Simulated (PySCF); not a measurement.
Cost against size for one kind of job: PySCF, GIAO PBE0/pcSseg-1 NMR shielding, non-relativistic, gas phase; work: shieldings, charges and field gradients. Hardware: one thread of an Arm Neoverse N1, on a shared host. The host was shared with other jobs, so the times are rough. Peak memory is the resident size of the whole Python process, interpreter and libraries included.

```tsv
species (SMILES)	atoms	electrons	basis functions	SCF cycles	wall time	peak memory
BOB(C)NC	15	46	147	14	?	?
C=CC#CB(Cl)Br	10	84	165	13	?	?
F[SiH2][SiH2][Si@H](F)[SiH3]	14	82	170	12	40 s	0.76 GiB
COC(=S)CO[SiH3]	15	72	173	14	38 s	0.78 GiB
C=[N][Al@@-]([CH3])([Cl])[N+]#CC	16	76	190	15	67 s	0.84 GiB
BSBS[C@H](F)C(F)(F)F	14	94	204	14	70 s	0.90 GiB
CC(C)O[CH2][GeH2][SeH]	19	110	227	12	86 s	1.1 GiB
CCCC[Si@@H](O)[SiH2]S	22	90	227	13	92 s	1.1 GiB
CC(C)[C@@H]([SiH3])O[SiH2]S	22	90	227	14	96 s	1.0 GiB
CNC[C@@H]([SiH3])[Si@H](F)CF	22	90	232	13	95 s	1.1 GiB
C[C@@H](CC(F)F)N[SiH2][SiH3]	22	90	232	13	98 s	1.0 GiB
CC(C)C(F)(F)[SiH2][SiH2]N	22	90	232	13	90 s	0.96 GiB
```

Problem. Estimate the withheld figures.

Solution. `BOB(C)NC`: 30 s, 0.70 GiB; `C=CC#CB(Cl)Br`: 36 s, 0.73 GiB.
